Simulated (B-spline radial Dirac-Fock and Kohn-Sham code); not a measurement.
**Ac: scattering cross sections and density moments**

System: atomic actinium, [Rn] 6d3 (not the ground configuration).

Input of the calculation (task.json; shells as n, l, electrons):

```json
{"items": [{
  "Z": 89,
  "q": 0,
  "cfg": [[1, 0, 2], [2, 0, 2], [2, 1, 6], [3, 0, 2], [3, 1, 6], [3, 2, 10], [4, 0, 2], [4, 1, 6], [4, 2, 10], [4, 3, 14], [5, 0, 2], [5, 1, 6], [5, 2, 10], [6, 0, 2], [6, 1, 6], [6, 2, 3]],
  "A": 227,
  "rrms": 5.6697,
  "do": ["scatter"],
  "s": [0.0, 0.05, 0.1, 0.15, 0.2, 0.25, 0.3, 0.35, 0.4, 0.45, 0.5, 0.6, 0.7, 0.8, 0.9, 1.0, 1.1, 1.2, 1.4, 1.6, 1.8, 2.0, 2.5, 3.0, 3.5, 4.0, 5.0, 6.0],
  "pz": [0, 0.1, 0.2, 0.3, 0.4, 0.5, 0.6, 0.8, 1.0, 1.2, 1.4, 1.6, 1.8, 2.0, 2.5, 3.0, 4.0, 5.0, 7.0, 10.0, 15.0, 20.0, 30.0, 40.0, 60.0, 100.0],
  "hv_scatter": [1000, 2000, 8047.8, 30000, 50000, 200000, 500000, 1000000]
}]}
```

Command: `python xray_run.py task.json out`

Calculated with a radial atomic solver, using Dirac-Fock orbitals of the configuration average with a finite nucleus.

| Quantity | Value |
| --- | --- |
| Sum of ⟨r⟩ | 58.01 bohr |
| Sum of ⟨r²⟩ | 111.6 bohr² |
| Sum of ⟨1/r⟩ | 741.49 per bohr |
| Langevin diamagnetic susceptibility | -88.4 × 10⁻⁶ cm³/mol |
| Lamb shielding (α²/3)Σ⟨1/r⟩ | 13160 ppm |

Coherent scattering is the Thomson cross section weighted by f₀², without anomalous dispersion; incoherent scattering is Klein-Nishina weighted by S. The Lamb formula is the non-relativistic shielding expression. Electron correlation is left out.

```
hν (keV)  coherent (b)  incoherent (b)  incoherent per electron (b)
       1          5010           1.677                       0.0188
       2          4532           3.941                       0.0443
  8.0478          2415           14.53                        0.163
      30         577.1           30.19                        0.339
      50         278.6           34.88                        0.392
     200         27.11           33.28                        0.374
     500         5.011           25.03                        0.281
    1000         1.320           18.58                        0.209
```

Incoherent scattering overtakes coherent scattering between 50 and 200 keV.
